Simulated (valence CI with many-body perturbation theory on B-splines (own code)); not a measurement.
Es LXVIII: electric-dipole lines

Level of theory: relativistic CI+MBPT: four valence electrons over a frozen Dirac-Fock core [Ar] 3d10, a basis of 11 s, 11 p, 9 d, 7 f, 5 g, 2 h, 1 i functions for each j, with the one-electron correlation potential Σ1, the two-electron term Σ2, the three-electron term Σ3, Breit, model QED; selected CI, second order for the rest (own B-spline code, finite nucleus).

The last digits are not significant, and no measured levels were compared; by estimate large intervals hold to a few tenths of a per cent, small ones and those within an open d or f shell to about a per cent.

Lines 101 to 150 of 246 in falling wavelength, among levels below 110.69 Ry, chosen from the strongest by gf and those to the six lowest levels. Wavelengths and rates use the calculated energies. Electric multipoles are in the length gauge, E1 and E2 with the static RPA response of the core. Weak lines are less certain than strong ones. Lines between different terms over intervals too small for the method are left out, as are lines whose strength nearly cancels. The highest levels of a list are the least certain.

Levels are named by their leading jj configuration (3d3/2^4 stands for four electrons in 3d with j = 3/2), which in mixed levels can hold well under half, so a name can repeat and another be missing. Letters in brackets count levels of one name in rising energy.

```csv
λ vac (Å),Upper,Lower,A (s⁻¹),log gf,Branch %
35.09,(4s 4p1/2 4p3/2 4d5/2) J=1 [b],(4s 4p1/2 4p3/2^2) J=0,7.08e+11,-0.41,18.4
35.01,(4s 4p1/2 4p3/2 4d5/2) J=2 [c],(4s 4p1/2 4p3/2^2) J=3,1.25e+11,-0.94,0.8
34.99,(4s 4p1/2 4p3/2 4d5/2) J=3 [a],(4s 4p1/2 4p3/2^2) J=2 [a],1.19e+12,0.18,69.9
34.92,(4s 4p1/2 4p3/2 4d5/2) J=2 [e],(4s 4p1/2 4p3/2^2) J=2 [b],2.41e+11,-0.66,2.7
34.78,(4s 4p1/2 4p3/2 4d5/2) J=2 [e],(4s 4p1/2 4p3/2^2) J=1 [a],5.20e+11,-0.33,5.9
34.45,(4s 4p1/2 4p3/2 4d5/2) J=4 [c],(4s 4p1/2 4p3/2^2) J=3,1.10e+12,0.25,20.7
34.44,(4s^2 4p3/2 4d5/2) J=3,(4s^2 4p3/2^2) J=2,2.29e+12,0.46,99.1
34.36,(4s 4p1/2 4p3/2 4d5/2) J=3 [b],(4s 4p1/2 4p3/2^2) J=2 [a],4.35e+11,-0.27,17.7
34.28,(4s 4p1/2^2 4d5/2) J=2,(4s 4p1/2^2 4p3/2) J=2,1.56e+11,-0.86,13.8
34.22,(4s 4p1/2 4p3/2 4d5/2) J=1 [a],(4s 4p1/2 4p3/2^2) J=2 [a],1.62e+11,-1.07,10.5
34.16,(4s 4p1/2^2 4f5/2) J=2,(4s 4p1/2^2 4d3/2) J=2,1.26e+11,-0.96,11.1
33.95,(4s 4p1/2^2 4f5/2) J=3,(4s 4p1/2^2 4d3/2) J=2,7.87e+11,-0.02,86.6
33.93,(4s^2 4p3/2 4d5/2) J=1,(4s^2 4p3/2^2) J=2,1.68e+11,-1.06,11.1
33.69,(4s^2 4p1/2 4f5/2) J=3,(4s^2 4p1/2 4d3/2) J=2,8.14e+11,-0.01,97.6
33.58,(4s 4p1/2^2 4f5/2) J=2,(4s 4p1/2^2 4d3/2) J=1,8.70e+11,-0.13,76.8
33.39,(4s 4p1/2 4p3/2 4d5/2) J=3 [c],(4s 4p1/2 4p3/2^2) J=2 [a],5.09e+11,-0.23,6.4
33.12,(4s 4p1/2 4p3/2 4d5/2) J=3 [d],(4s 4p1/2 4p3/2^2) J=3,1.24e+11,-0.84,1.7
32.81,(4s^2 4p1/2 4f5/2) J=2,(4s^2 4p1/2 4d3/2) J=2,1.24e+11,-1.00,15.3
30.78,(4s^2 4p1/2 4f7/2) J=3,(4s^2 4p1/2 4d3/2) J=2,5.04e+06,-5.30,0.0
28.74,(4s^2 4p1/2 4f5/2) J=2,(4s 4p1/2^2 4p3/2) J=1,7.99e+10,-1.31,9.9
27.99,(4s^2 4p1/2 4f5/2) J=3,(4s 4p1/2^2 4p3/2) J=2,4.54e+08,-3.43,0.1
27.38,(4s^2 4p1/2 4f5/2) J=2,(4s 4p1/2^2 4p3/2) J=2,2.90e+08,-3.79,0.0
25.95,(4s^2 4p1/2 4f7/2) J=3,(4s 4p1/2^2 4p3/2) J=2,3.00e+08,-3.67,0.1
21.30,(4p1/2^2 4p3/2^2) J=2,(4s^2 4p1/2 4d3/2) J=2,3.13e+06,-5.97,0.0
20.12,(4s 4p1/2 4p3/2^2) J=2 [a],(4s^2 4p1/2 4p3/2) J=2,2.95e+10,-2.05,1.5
20.09,(4s 4p1/2 4p3/2 4d5/2) J=2 [a],(4s^2 4p1/2 4d5/2) J=2,1.05e+12,-0.50,54.3
20.06,(4s 4p1/2 4p3/2 4d3/2) J=1 [a],(4s^2 4p1/2 4d3/2) J=2,7.22e+10,-1.88,28.0
20.03,(4s 4p1/2 4p3/2 4d3/2) J=2 [a],(4s^2 4p1/2 4d3/2) J=2,2.59e+11,-1.11,17.1
19.92,(4s 4p1/2 4p3/2^2) J=2 [a],(4s^2 4p1/2 4p3/2) J=1,1.92e+12,-0.24,98.2
19.89,(4s 4p1/2 4p3/2 4d3/2) J=3 [a],(4s^2 4p1/2 4d3/2) J=2,1.29e+11,-1.27,35.5
19.68,(4s 4p1/2 4p3/2 4d5/2) J=3 [b],(4s^2 4p1/2 4d5/2) J=3,1.16e+12,-0.33,47.1
19.67,(4s 4p1/2 4p3/2^2) J=3,(4s^2 4p1/2 4p3/2) J=2,1.58e+12,-0.19,97.7
19.59,(4s 4p1/2 4p3/2 4d5/2) J=2 [b],(4s^2 4p1/2 4d5/2) J=3,6.24e+11,-0.75,5.3
19.56,(4s 4p1/2 4p3/2 4d5/2) J=4 [b],(4s^2 4p1/2 4d5/2) J=3,9.58e+11,-0.31,56.8
19.50,(4p1/2^2 4p3/2^2) J=2,(4s 4p1/2^2 4p3/2) J=1,3.67e+12,0.02,54.0
19.45,(4s 4p1/2 4p3/2 4d5/2) J=2 [c],(4s^2 4p1/2 4d5/2) J=3,5.59e+11,-0.80,3.7
19.36,(4s 4p1/2 4p3/2 4d5/2) J=3 [c],(4s^2 4p1/2 4d5/2) J=3,2.15e+11,-1.07,2.7
19.31,(4s 4p1/2 4p3/2 4d5/2) J=3 [c],(4s^2 4p1/2 4d5/2) J=2,7.04e+12,0.44,87.9
19.28,(4s 4p1/2 4p3/2 4d5/2) J=4 [c],(4s^2 4p1/2 4d5/2) J=3,4.16e+12,0.32,78.3
19.23,(4s 4p1/2 4p3/2^2) J=0,(4s^2 4p1/2 4p3/2) J=1,3.52e+12,-0.71,100.0
19.19,(4s 4p1/2 4p3/2 4d3/2) J=1 [d],(4s^2 4p1/2 4d3/2) J=1,4.31e+12,-0.15,21.7
19.17,(4s 4p1/2 4p3/2 4d5/2) J=1 [b],(4s^2 4p1/2 4d5/2) J=2,2.53e+12,-0.38,65.9
19.16,(4s 4p1/2 4p3/2 4d3/2) J=2 [b],(4s^2 4p1/2 4d3/2) J=2,4.55e+12,0.10,70.8
19.12,(4p1/2^2 4p3/2^2) J=0,(4s 4p1/2^2 4p3/2) J=1,6.47e+12,-0.45,97.3
19.10,(4s 4p1/2 4p3/2 4d3/2) J=2 [d],(4s^2 4p1/2 4d3/2) J=1,8.56e+12,0.37,43.2
19.06,(4s 4p1/2 4p3/2 4d3/2) J=0 [b],(4s^2 4p1/2 4d3/2) J=1,5.76e+12,-0.50,32.5
19.04,(4s 4p1/2 4p3/2^2) J=1 [a],(4s^2 4p1/2 4p3/2) J=2,3.08e+11,-1.30,5.0
19.03,(4s 4p1/2^2 4p3/2) J=1,(4s^2 4p1/2^2) J=0,4.61e+12,-0.12,97.3
19.03,(4s 4p1/2 4p3/2 4d3/2) J=3 [b],(4s^2 4p1/2 4d3/2) J=2,2.69e+12,0.01,26.0
19.00,(4s 4p1/2 4p3/2^2) J=2 [b],(4s^2 4p1/2 4p3/2) J=2,8.18e+12,0.35,98.2
```

The run behind this took 3.4 min on one thread of Arm Neoverse V1. The host was shared with other jobs, which can slow a run.
